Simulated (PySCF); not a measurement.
C₃H₃Cl₂FO.
Cartesian coordinates in Å at the PBE0-D3(BJ)/def2-SVP level; atoms count from 1:
```xyz
10
C3H3Cl2FO angstrom
F     -1.8366   -0.4760   -1.2962
C     -1.1904   -0.0487   -0.2017
Cl    -1.4151    1.6999   -0.0684
Cl    -1.8931   -0.8722    1.2123
C      0.2689   -0.4384   -0.2960
C      1.3245    0.2791    0.4065
O      1.1286    0.4141   -0.9879
H      0.3702   -1.5136   -0.5011
H      2.2204   -0.2733    0.7134
H      1.0668    1.1601    1.0059
```

Computed, not measured: PBE0-D3(BJ)/def2-SVP geometry optimisation, gas phase in PySCF 2.14.0.

Masses are those of the commonest isotopes; rigid-rotor values at the optimised geometry. The values belong to one conformer with, in the numbering `[F:1][C:2]([Cl:3])([Cl:4])[C@@H:5]1[CH2:6][O:7]1`, F1–C2–C5–C6 155°.

(1) What are A, B and C (cm⁻¹)?

(2) Classify the top.

(3) What does the inertial defect say?

(4) Which lines would a microwave search look for?

(5) Estimate the classical rotational partition function at 10 K, 200 K and 500 K.

Results:

(1) Ia = 221.18, Ib = 320.91, Ic = 378.83 u·Å²; 505379 MHz·u·Å²/I gives 2285, 1575 and 1334 MHz, that is A = 0.07622, B = 0.05253, C = 0.04450 cm⁻¹.

(2) An asymmetric top. Ray's parameter κ = (2B − A − C)/(A − C) = -0.494; −1 is the prolate and +1 the oblate limit.

(3) Not planar: Δ = Ic − Ia − Ib = -163.26 u·Å². For a rigid frame Δ = −2 Σ m c², so Σ m c² = 81.63 u·Å² lies off the ab plane: 4.73 from hydrogen and 76.90 from heavier atoms. The atom farthest from that plane is 1.67 Å away.

(4) The dipole components are |μa| = 0.41 D, |μb| = 1.70 D, |μc| = 1.31 D. Intensities carry the squares of the components, which stand as 0.06 : 1.00 : 0.59 (a : b : c). Some of the stronger lines:

```
type  branch         J(Ka,Kc)    MHz  lower level (cm⁻¹)
   c       Q  3(1,3) ← 3(0,3)    323               0.574
   c       Q  2(1,2) ← 2(0,2)    521               0.289
   c       Q  1(1,1) ← 1(0,1)    710               0.097
   b       Q  1(1,0) ← 1(0,1)    951               0.097
   b       Q  2(1,1) ← 2(0,2)   1243               0.289
   b       Q  3(1,2) ← 3(0,3)   1760               0.574
   b       Q  3(2,1) ← 3(1,2)   2049               0.633
   c       Q  2(2,1) ← 2(1,1)   2130               0.331
   b       R  1(1,1) ← 0(0,0)   3619               0.000
   b       Q  3(3,1) ← 3(2,2)   4182               0.693
   b       R  2(1,2) ← 1(0,1)   6287               0.097
   c       R  2(2,0) ← 1(1,0)   8240               0.129
   c       R  2(2,1) ← 1(1,1)   8430               0.121
   b       R  2(2,0) ← 1(1,1)   8481               0.121
   b       R  3(1,3) ← 2(0,2)   8857               0.289
   b       R  3(2,2) ← 2(1,1)  10857               0.331
   c       R  3(2,1) ← 2(1,1)  11101               0.331
   c       R  3(2,2) ← 2(1,2)  11579               0.307
   b       R  3(2,1) ← 2(1,2)  11823               0.307
   b       R  3(3,1) ← 2(2,0)  12857               0.404
   b       R  3(3,0) ← 2(2,1)  12916               0.402
```

(5) Point group C1, symmetry number σ = 1; q = (√π/σ)·√((kT/h)³/(ABC)), k/h = 20836.6 MHz/K: 2430 at 10 K, 218000 at 200 K, 860000 at 500 K.

Stationary, but not proved a minimum. No vibrational averaging or centrifugal distortion is included, and the geometry carries the error of its method. Quadrupole hyperfine structure (35Cl) is left out.

Hardware: one thread, Arm Neoverse N1 (aarch64), shared host. Cost: 53 s wall, 0.51 GiB resident at most. These figures are those of the optimisation.
